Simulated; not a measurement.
Species: Cf2+. Configuration: [Hg] 5f10 6p4 6f2 (not the ground configuration). Method: Dirac Kohn-Sham, RPBE, spin-unpolarised, spherical densities, finite nucleus; open shells fill j = l - 1/2 first; Fermi nuclear charge, rms radius 5.84 fm (estimated from 0.836 A^(1/3) + 0.57 fm); computed with a radial shooting solver on a logarithmic mesh with Libxc functionals.

Unscreened Slater integrals over Kohn-Sham orbitals (hartree). Large and small components are both included. Empty in this configuration: 6d3/2.

integral,value
"F0(6f5/2,6f5/2)",0.17873
"F2(6f5/2,6f5/2)",0.098466
"F4(6f5/2,6f5/2)",0.066041
"F0(6f5/2,5f7/2)",0.22866
"F2(6f5/2,5f7/2)",0.028911
"F4(6f5/2,5f7/2)",0.010346
"G2(6f5/2,5f7/2)",0.0076012
"G4(6f5/2,5f7/2)",0.0058479
"G6(6f5/2,5f7/2)",0.0045481
"F0(6f5/2,5f5/2)",0.22893
"F2(6f5/2,5f5/2)",0.028006
"F4(6f5/2,5f5/2)",0.0099764
"G0(6f5/2,5f5/2)",0.0069937
"G2(6f5/2,5f5/2)",0.0075286
"G4(6f5/2,5f5/2)",0.0057621
"F0(6f5/2,6p3/2)",0.22442
"F2(6f5/2,6p3/2)",0.044632
"G2(6f5/2,6p3/2)",0.0084552
"G4(6f5/2,6p3/2)",0.0064745
"F0(6f5/2,6d3/2)",0.21979
"F2(6f5/2,6d3/2)",0.067285
"G1(6f5/2,6d3/2)",0.042507
"G3(6f5/2,6d3/2)",0.027031
"F0(5f7/2,5f7/2)",0.79487
"F2(5f7/2,5f7/2)",0.39387
"F4(5f7/2,5f7/2)",0.25657
"F6(5f7/2,5f7/2)",0.18813
"F0(5f7/2,5f5/2)",0.80527
"F2(5f7/2,5f5/2)",0.39918
"F4(5f7/2,5f5/2)",0.26016
"G2(5f7/2,5f5/2)",0.39858
"G4(5f7/2,5f5/2)",0.25984
"G6(5f7/2,5f5/2)",0.19060
"F0(5f7/2,6p3/2)",0.62025
"F2(5f7/2,6p3/2)",0.27041
"G2(5f7/2,6p3/2)",0.17163
"G4(5f7/2,6p3/2)",0.12793
"F0(5f7/2,6d3/2)",0.49151
"F2(5f7/2,6d3/2)",0.17162
"G3(5f7/2,6d3/2)",0.076221
"G5(5f7/2,6d3/2)",0.057797
"F0(5f5/2,5f5/2)",0.81609
"F2(5f5/2,5f5/2)",0.40501
"F4(5f5/2,5f5/2)",0.26418
"F0(5f5/2,6p3/2)",0.62453
"F2(5f5/2,6p3/2)",0.26774
"G2(5f5/2,6p3/2)",0.16431
"G4(5f5/2,6p3/2)",0.12333
"F0(5f5/2,6d3/2)",0.49359
"F2(5f5/2,6d3/2)",0.16812
"G1(5f5/2,6d3/2)",0.093038
"G3(5f5/2,6d3/2)",0.071859
"F0(6p3/2,6p3/2)",0.54623
"F2(6p3/2,6p3/2)",0.30067
"F0(6p3/2,6d3/2)",0.45708
"F2(6p3/2,6d3/2)",0.23114
"G1(6p3/2,6d3/2)",0.27035
"G3(6p3/2,6d3/2)",0.16994
"F0(6d3/2,6d3/2)",0.40449
"F2(6d3/2,6d3/2)",0.21781

Cost: the calculation behind this took 0.32 s (wall time) on one thread (processor not recorded).
